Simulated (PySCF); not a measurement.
## SMILES C=C1C(F)=CC(=O)C=C1F, C$_{7}$H$_{4}$F$_{2}$O

Molfile (atoms numbered from 1):
```
C7H4F2O
     RDKit          3D

 14 14  0  0  0  0  0  0  0  0999 V2000
    2.2687   -0.3152   -0.1104 C   0  0  0  0  0  0  0  0  0  0  0  0
    0.9396   -0.1305   -0.0466 C   0  0  0  0  0  0  0  0  0  0  0  0
    0.3249    1.1825    0.0595 C   0  0  0  0  0  0  0  0  0  0  0  0
    1.1757    2.2210    0.0912 F   0  0  0  0  0  0  0  0  0  0  0  0
   -0.9953    1.3881    0.1244 C   0  0  0  0  0  0  0  0  0  0  0  0
   -1.9464    0.2704    0.0910 C   0  0  0  0  0  0  0  0  0  0  0  0
   -3.1491    0.4375    0.1472 O   0  0  0  0  0  0  0  0  0  0  0  0
   -1.3423   -1.0633   -0.0150 C   0  0  0  0  0  0  0  0  0  0  0  0
   -0.0160   -1.2255   -0.0771 C   0  0  0  0  0  0  0  0  0  0  0  0
    0.5129   -2.4561   -0.1743 F   0  0  0  0  0  0  0  0  0  0  0  0
    2.6904   -1.3027   -0.1877 H   0  0  0  0  0  0  0  0  0  0  0  0
    2.9486    0.5191   -0.0858 H   0  0  0  0  0  0  0  0  0  0  0  0
   -1.4020    2.3845    0.2031 H   0  0  0  0  0  0  0  0  0  0  0  0
   -2.0105   -1.9102   -0.0416 H   0  0  0  0  0  0  0  0  0  0  0  0
  1  2  2  0
  2  3  1  0
  3  4  1  0
  3  5  2  0
  5  6  1  0
  6  7  2  0
  6  8  1  0
  8  9  2  0
  9 10  1  0
  9  2  1  0
  1 11  1  0
  1 12  1  0
  5 13  1  0
  8 14  1  0
M  END
```

Method: GIAO PBE/pcSseg-1 magnetisability, rotational g tensor and spin-rotation constants, non-relativistic, gas phase in PySCF. Geometry: GFN2-xTB.

(1) Give the nuclear spin-rotation constants along the inertial axes (H = +C I·J) beside the isotropic shieldings.

Results:

(1) Rotational constants 1.7053, 1.3963, 0.7677 GHz. A star marks the isotopologue with that one atom substituted, in its own axes.
| atom | isotope | Caa (kHz) | Cbb (kHz) | Ccc (kHz) | mean (kHz) | σ (ppm) |
| --- | --- | --- | --- | --- | --- | --- |
| F4 | 19F | 2.714 | 2.007 | 0.385 | 1.702 | 265.4 |
| F10 | 19F | 2.714 | 2.007 | 0.385 | 1.702 | 265.4 |
| H11 | 1H | -0.062 | 0.052 | -0.092 | -0.034 | 25.1 |
| H12 | 1H | -0.062 | 0.052 | -0.092 | -0.034 | 25.1 |
| H13 | 1H | -0.107 | 0.085 | -0.097 | -0.040 | 25.8 |
| H14 | 1H | -0.107 | 0.085 | -0.097 | -0.040 | 25.8 |
| C1 | 13C* | 0.660 | 0.633 | 0.081 | 0.458 | 53.4 |
| C2 | 13C* | 0.586 | 0.686 | 0.109 | 0.460 | 47.8 |
| C3 | 13C* | 0.629 | 0.732 | 0.198 | 0.520 | 8.6 |
| C5 | 13C* | 0.496 | 0.573 | 0.132 | 0.401 | 70.6 |
| C6 | 13C* | 0.790 | 0.725 | 0.169 | 0.561 | -2.6 |
| O7 | 17O* | -2.171 | -0.841 | -0.036 | -1.016 | -385.9 |

For the geometry as given, no vibrational averaging.

Cost: the PySCF run behind this (14 atoms in its input) took 50 s of wall time on one thread of Arm Neoverse V1, with a peak memory of 0.73 GiB. The host was shared with other jobs, which can slow a run.
